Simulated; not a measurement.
Molecular dynamics of C₂H₅AlO

The input (input.yaml):

```yaml
crystal:
  periodic: [false, false, false]
  atoms:
    - { symbol: O, position_ang: [-0.383325, 1.414912, -2.189269] }
    - { symbol: Al, position_ang: [-0.092492, 0.508548, -0.762663] }
    - { symbol: C, position_ang: [0.971157, -0.064647, 0.715825] }
    - { symbol: C, position_ang: [-0.515573, -0.717142, 0.649221] }
    - { symbol: H, position_ang: [-1.236164, 1.353307, -2.650587] }
    - { symbol: H, position_ang: [1.79669, -0.796607, 0.619633] }
    - { symbol: H, position_ang: [1.148855, 0.573169, 1.603734] }
    - { symbol: H, position_ang: [-0.522152, -1.815806, 0.507969] }
    - { symbol: H, position_ang: [-1.166997, -0.455714, 1.506136] }
basis:
  gaussian: { orbitals: def2-SVP }
hamiltonian:
  xc: pbe
  dispersion: d4
md:
  timestep: 0.5
  n_steps: 300
  ensemble: nvt_nose_hoover
  temperature: 300.0
  initial_velocities: maxwell_boltzmann
  seed: 151087
scf:
  lower_state_search: "off"
```

Launched with:

```bash
$ dft run input.yaml --threads 1 --pin off --max-ram 2048MiB --backend cpu --events-out ev --progress --plain --runs-dir out
```

It starts from a relaxed structure.

Output, in part (step lines, the closing report, with atoms numbered from 0):

```
md step     0: t =     0.00 fs  T =   300.0 K  F+E_penalty+E_count = -10785.01939775 eV  E_kin = 0.271446 eV  conserved = -10784.74795176 eV  (17 SCF iters)
md step    33: t =    16.50 fs  T =   151.2 K  F+E_penalty+E_count = -10784.88166841 eV  E_kin = 0.136804 eV  conserved = -10784.74625190 eV  (22 SCF iters)
md step    34: t =    17.00 fs  T =   198.9 K  F+E_penalty+E_count = -10784.92632495 eV  E_kin = 0.180008 eV  conserved = -10784.74783009 eV  (21 SCF iters)
md step    35: t =    17.50 fs  T =   215.2 K  F+E_penalty+E_count = -10784.94099163 eV  E_kin = 0.194689 eV  conserved = -10784.74796644 eV  (21 SCF iters)
md step    36: t =    18.00 fs  T =   194.5 K  F+E_penalty+E_count = -10784.92117991 eV  E_kin = 0.175988 eV  conserved = -10784.74700840 eV  (21 SCF iters)
md step    37: t =    18.50 fs  T =   150.3 K  F+E_penalty+E_count = -10784.87974974 eV  E_kin = 0.135993 eV  conserved = -10784.74570402 eV  (21 SCF iters)
md step    38: t =    19.00 fs  T =   103.3 K  F+E_penalty+E_count = -10784.83600690 eV  E_kin = 0.093443 eV  conserved = -10784.74461127 eV  (22 SCF iters)
md step    39: t =    19.50 fs  T =    71.7 K  F+E_penalty+E_count = -10784.80679528 eV  E_kin = 0.064918 eV  conserved = -10784.74399502 eV  (22 SCF iters)
[... lines left out ...]
md step   297: t =   148.50 fs  T =   114.7 K  F+E_penalty+E_count = -10784.69748077 eV  E_kin = 0.103748 eV  conserved = -10784.74046113 eV  (22 SCF iters)
md step   298: t =   149.00 fs  T =   174.9 K  F+E_penalty+E_count = -10784.75448298 eV  E_kin = 0.158261 eV  conserved = -10784.74333651 eV  (22 SCF iters)
md step   299: t =   149.50 fs  T =   262.6 K  F+E_penalty+E_count = -10784.83673569 eV  E_kin = 0.237607 eV  conserved = -10784.74682527 eV  (21 SCF iters)
md step   300: t =   150.00 fs  T =   320.7 K  F+E_penalty+E_count = -10784.88987927 eV  E_kin = 0.290173 eV  conserved = -10784.74817031 eV  (21 SCF iters)
Total energy: -10784.88991731 eV, -396.3373942003 hartree
Atom 0 at    -0.315449     1.391098    -2.182193 Å, force     0.708129    -0.219893     0.746279 eV/Å
Atom 1 at    -0.153050     0.506587    -0.733095 Å, force    -0.687399     0.312726    -0.745722 eV/Å
Atom 2 at     0.979109    -0.006125     0.643522 Å, force     0.231917    -1.214685     0.175687 eV/Å
Atom 3 at    -0.518248    -0.752571     0.682339 Å, force     0.709897     0.212511    -0.635303 eV/Å
Atom 4 at    -0.969579     1.603253    -2.838099 Å, force    -0.690799     0.073008    -0.474793 eV/Å
Atom 5 at     1.823965    -0.731693     0.562186 Å, force    -0.167412     0.223652     0.079242 eV/Å
Atom 6 at     1.160701     0.665816     1.480589 Å, force     0.031391     0.373373     0.548578 eV/Å
Atom 7 at    -0.413723    -1.806223     0.330118 Å, force    -0.084709     0.141850     0.160176 eV/Å
Atom 8 at    -1.100366    -0.717480     1.615234 Å, force    -0.051015     0.097457     0.145857 eV/Å
Dipole moment:    -0.251589     0.092418    -0.247629 e Å
```

The steps, from the saved trajectory:

```json
{"time (fs)": "0", "T (K)": "300", "potential energy less start (eV)": "0.000", "conserved less start (meV/atom)": "0.00"}
{"time (fs)": "5", "T (K)": "255", "potential energy less start (eV)": "0.041", "conserved less start (meV/atom)": "0.00"}
{"time (fs)": "10", "T (K)": "140", "potential energy less start (eV)": "0.148", "conserved less start (meV/atom)": "0.27"}
{"time (fs)": "15", "T (K)": "97", "potential energy less start (eV)": "0.189", "conserved less start (meV/atom)": "0.39"}
{"time (fs)": "20", "T (K)": "66", "potential energy less start (eV)": "0.218", "conserved less start (meV/atom)": "0.45"}
{"time (fs)": "25", "T (K)": "115", "potential energy less start (eV)": "0.174", "conserved less start (meV/atom)": "0.36"}
{"time (fs)": "30", "T (K)": "154", "potential energy less start (eV)": "0.140", "conserved less start (meV/atom)": "0.31"}
{"time (fs)": "35", "T (K)": "212", "potential energy less start (eV)": "0.088", "conserved less start (meV/atom)": "0.06"}
{"time (fs)": "40", "T (K)": "199", "potential energy less start (eV)": "0.103", "conserved less start (meV/atom)": "0.07"}
{"time (fs)": "45", "T (K)": "148", "potential energy less start (eV)": "0.152", "conserved less start (meV/atom)": "0.21"}
{"time (fs)": "50", "T (K)": "158", "potential energy less start (eV)": "0.145", "conserved less start (meV/atom)": "0.13"}
{"time (fs)": "55", "T (K)": "134", "potential energy less start (eV)": "0.174", "conserved less start (meV/atom)": "0.38"}
{"time (fs)": "60", "T (K)": "149", "potential energy less start (eV)": "0.166", "conserved less start (meV/atom)": "0.53"}
{"time (fs)": "65", "T (K)": "104", "potential energy less start (eV)": "0.211", "conserved less start (meV/atom)": "0.43"}
{"time (fs)": "70", "T (K)": "138", "potential energy less start (eV)": "0.183", "conserved less start (meV/atom)": "0.20"}
{"time (fs)": "75", "T (K)": "171", "potential energy less start (eV)": "0.158", "conserved less start (meV/atom)": "0.22"}
{"time (fs)": "80", "T (K)": "231", "potential energy less start (eV)": "0.109", "conserved less start (meV/atom)": "0.11"}
{"time (fs)": "85", "T (K)": "272", "potential energy less start (eV)": "0.079", "conserved less start (meV/atom)": "0.06"}
{"time (fs)": "90", "T (K)": "188", "potential energy less start (eV)": "0.168", "conserved less start (meV/atom)": "0.45"}
{"time (fs)": "95", "T (K)": "150", "potential energy less start (eV)": "0.212", "conserved less start (meV/atom)": "0.60"}
{"time (fs)": "100", "T (K)": "108", "potential energy less start (eV)": "0.257", "conserved less start (meV/atom)": "0.52"}
{"time (fs)": "105", "T (K)": "149", "potential energy less start (eV)": "0.226", "conserved less start (meV/atom)": "0.43"}
{"time (fs)": "110", "T (K)": "176", "potential energy less start (eV)": "0.209", "conserved less start (meV/atom)": "0.43"}
{"time (fs)": "115", "T (K)": "309", "potential energy less start (eV)": "0.094", "conserved less start (meV/atom)": "0.05"}
{"time (fs)": "120", "T (K)": "314", "potential energy less start (eV)": "0.100", "conserved less start (meV/atom)": "0.16"}
{"time (fs)": "125", "T (K)": "245", "potential energy less start (eV)": "0.171", "conserved less start (meV/atom)": "0.26"}
{"time (fs)": "130", "T (K)": "197", "potential energy less start (eV)": "0.220", "conserved less start (meV/atom)": "0.15"}
{"time (fs)": "135", "T (K)": "93", "potential energy less start (eV)": "0.323", "conserved less start (meV/atom)": "0.61"}
{"time (fs)": "140", "T (K)": "133", "potential energy less start (eV)": "0.294", "conserved less start (meV/atom)": "0.74"}
{"time (fs)": "145", "T (K)": "189", "potential energy less start (eV)": "0.247", "conserved less start (meV/atom)": "0.50"}
{"time (fs)": "150", "T (K)": "321", "potential energy less start (eV)": "0.130", "conserved less start (meV/atom)": "-0.02"}
```

The run went to its last step. The conserved energy stayed within 0.84 meV per atom of its start (net change -0.024 meV per atom), so the integration is sound. The mean temperature of the second half is 32 % below the set value. A run of 0.15 ps of so small a system gives no equilibrium averages.

The same pairs are bonded in the first frame and the last. Pairs count as bonded within 1.25 times the sum of covalent radii (0.12 Å more for H–H).

Last frame:

```xyz
9
Properties=species:S:1:pos:R:3
O -0.315 1.391 -2.182
Al -0.153 0.507 -0.733
C 0.979 -0.006 0.643
C -0.518 -0.753 0.682
H -0.970 1.603 -2.838
H 1.824 -0.732 0.562
H 1.161 0.666 1.481
H -0.414 -1.806 0.330
H -1.100 -0.718 1.615
```

Time of the run: 7.1 min on 1 thread of Arm Neoverse V2, with other jobs on the host, peak memory 0.1 GiB.
